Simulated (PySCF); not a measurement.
**Ionisation energy of Th⁸³⁺ by level of theory**

Th⁸³⁺ [He] 2s2 2p3 (4S) → Th⁸⁴⁺ [He] 2s2 2p2 (3P), as a difference of total energies. All numbers are calculated (PySCF 2.14, the spin-free X2C one-electron Hamiltonian (Gaussian nucleus), in an even-tempered Gaussian basis (15 s from 71 bohr⁻², ratio 2.5; 11 p from 93 bohr⁻², ratio 2.5; 5 d from 340 bohr⁻², ratio 2.7; 4 f from 510 bohr⁻², ratio 2.7)). Correlated levels: nothing frozen; virtual orbitals above 40 to 60 times the deepest correlated orbital energy dropped. The calculations carry no spin-orbit coupling.

```
                 method  ionisation energy (eV)
                    UHF                 26513.3
                    LDA                 26501.7
                    PBE                 26505.5
                   PBE0                 26507.8
                 r2SCAN                 26514.2
                   PW91                 26507.8
                   TPSS                 26506.1
    MP2 (all electrons)                 26513.9
SCS-MP2 (all electrons)                 26513.4
```

Spin-orbit coupling is strong in these open shells (close to jj coupling). The scalar numbers leave it out and a first-order estimate fails, so it can dominate the gap to the real levels.

For this ion Breit and QED terms and the two-electron picture change, all absent here, outweigh the differences among the correlated methods.

For comparison: 25360 ± 190 eV (theoretical estimate listed by NIST; NIST Atomic Spectra Database, ionization energies).
